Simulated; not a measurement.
The same path of GeH4 + H2O (8 atoms, charge 0, multiplicity 1) was run twice with different band settings. Lost on the way: Ge1–H2, O6–H8. Made: Ge1–O6, H2–H8.

All numbers below come from an electronic-structure code, RKS PBE0-D4/def2-SVP.

Relaxed end points:

```xyz
8
Properties=species:S:1:pos:R:3
Ge 0.381 0.033 -0.141
H 0.366 -0.109 1.391
H 1.852 -0.017 -0.605
H -0.240 1.367 -0.566
H -0.365 -1.149 -0.779
O -2.606 0.039 0.951
H -2.632 -0.913 0.804
H -2.223 0.118 1.831
```

```xyz
8
Properties=species:S:1:pos:R:3
Ge -0.189 -0.074 -0.815
H -1.256 0.532 3.441
H 1.137 -0.648 -0.272
H -0.100 1.442 -1.020
H -0.567 -0.793 -2.127
O -1.496 -0.282 0.387
H -1.665 -1.206 0.600
H -1.331 0.399 2.693
```

Common settings: climbing image yes; spring 5.0 eV/Å²; optimiser quadratic models (default); start path through a guess of the saddle point; force threshold 0.03 eV/Å; iteration limit 60; end points relaxed.

| run | movable images |
| --- | --- |
| 1 | 9 |
| 2 | 2 |

Question: What does each run give, and how far can it be trusted?

Answer: Run 1: converged after 29 iterations, highest image 1.943 eV above the first end. A vibrational analysis at the climbing image gives one clearly imaginary mode, 1334i cm⁻¹: a first-order saddle point.
Run 2: converged after 21 iterations, highest image 1.943 eV above the first end. Neighbouring images differ by up to 1.9 eV, so the band resolves the path poorly. Another band between the same ends (9 images) ends at a top of the same energy, where a vibrational analysis finds 1 clearly imaginary mode. So few images can step over the top or miss a turn of the path.
The orbitals stay closed-shell, which can raise the energy where a bond breaks towards radicals; this wasn't checked here.

Wall time of the runs: PBE0-D4/def2-SVP relaxation (2 runs, 8 atoms), 12 to 24 s each; PBE0-D4/def2-SVP vibrational analysis, 44 s; PBE0-D4/def2-SVP path search (2 runs, 8 atoms), 59 s to 5.3 min each. They ran on one thread of Intel Xeon 6975P-C (Granite Rapids). Launch command: `dft run input.yaml --threads 1 --pin off --max-ram 2048MiB --backend cpu --events-out ev --progress --plain --runs-dir out`. This isn't a like-for-like benchmark. The hosts were shared, so the times are rough. The program was a development build.
